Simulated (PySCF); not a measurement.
CH4Cl2Ge

CH4Cl2Ge is a small molecule, neutral, singlet. The structure, one conformer, was relaxed in the gas phase by PBE0-D3(BJ)/def2-SVP. No frequency run checks that it is a minimum.

SMILES: [CH3][GeH]([Cl])[Cl]

Coordinates in Å:
```
Ge1     0.255   -0.333   -0.747
C2     -0.089    0.444    0.986
Cl3    -0.772    0.836   -2.242
Cl4    -0.582   -2.321   -0.792
H5      1.721   -0.443   -1.178
H6      0.431   -0.134    1.764
H7     -1.170    0.421    1.180
H8      0.260    1.486    1.003
```

Shieldings: GIAO PBE0/pcSseg-2. Shifts are against computed references at the same level: C TMS (σ 184.1 ppm), H TMS (σ 31.24 ppm). Core levels by delta-SCF with SCAN, pcX-2 on the ionised atom and pcseg-1 elsewhere, spin-free X2C (2p3/2 is the spin-free 2p value less a third of a first-order spin-orbit splitting); from the vacuum level, for chosen atoms.

Question: Give the NMR and core-level values of the distinct atoms.

Answer: 
| atoms | bonded to | σ (ppm) | δ (ppm) | core level (eV) |
| --- | --- | --- | --- | --- |
| Ge1 | 1 C + 2 Cl + 1 H | 1235.6 | - | - |
| C2 | 1 Ge + 3 H | 174.1 | 10.1 | 1s 291.14 |
| Cl3 | 1 Ge | 881.0 | - | 2p3/2 205.75 |
| Cl4 | 1 Ge | 881.0 | - | 2p3/2 205.75 |
| H5 | 1 Ge | 24.91 | 6.34 | - |
| H6 H7 H8 | 1 C | 30.31 | 0.94 | - |

Values are those of this one static structure, with the three H of a rotating XH3 group averaged; atoms that internal rotation interchanges would show their mean in an NMR spectrum.

Question: By CAM-B3LYP/def2-SVPD (TDDFT singlets, Tamm-Dancoff triplets, ionisation by delta-SCF), where does absorption start, and what does vertical ionisation take?

Answer: The lowest singlet lies at 6.99 eV (f 0.039), the strongest of the first 6 at 7.50 eV (f 0.048), the lowest triplet at 6.44 eV; vertical ionisation takes 11.09 eV.

Shieldings and excitations lack spin-orbit coupling, which matters at and next to atoms heavier than Zn.

The 3 runs behind this took 2.1 min in all, one thread each of Arm Neoverse V1 on a shared host, launched as `OMP_NUM_THREADS=1 python cluster_run.py task.json out`.
